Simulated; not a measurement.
`[F][GeH]([Cl])[I]` + `CCCNC` → `C[NH][GeH]([F])[Cl]` + `CCCI`  (formal exchange of groups at a Ge–I bond)

Isolated molecules relaxed with PBE0-D4/def2-TZVP; ΔE leaves out vibrations. CBS: MP2 limit from def2 TZ/QZ plus the TZ coupled-cluster correction, frozen cores. DFT in def2-TZVPP. Elements past krypton have def2 core potentials. For Ge, I outer-core shells are correlated without core-valence functions, which leaves a few kJ/mol of doubt a bond. Scalar relativity is left out up to krypton. Each species was taken in one conformer, which may not be the lowest.

CCSD(T)/CBS gives +23.7 kJ/mol.

Problem. Another level gave +38.9 kJ/mol. Which?
A. ωB97M-V/def2-TZVPP
B. B2PLYP/def2-TZVPP
C. PBE0-D4/def2-TZVPP
D. SCS-MP2/def2-TZVPP

Solution. C. PBE0-D4 38.9, SCS-MP2/def2-TZVPP 21.9, ωB97M-V 34.4, B2PLYP 29.5 kJ/mol.

Largest T1 diagnostic among the species: 0.011.

In def2-TZVPP, CCSD(T) changes the Hartree–Fock value by −11.6 kJ/mol (the triples alone add −1.9 kJ/mol) and MP2 changes it by −12.9 kJ/mol.

CCSD(T)/CBS has its own doubt, a few kJ/mol and more with outer-core shells, so smaller differences from it don't rank the levels.

Wall-clock times of runs on species here: CCSD(T)/def2-TZVPP single point (4 runs), 6.5 s to 5.9 min each. They ran on 2 to 4 threads of various AMD EPYC, Arm Neoverse and Intel Xeon processors, plus one NVIDIA H100 GPU for one of the runs. Shared hosts and GPUs; development build.
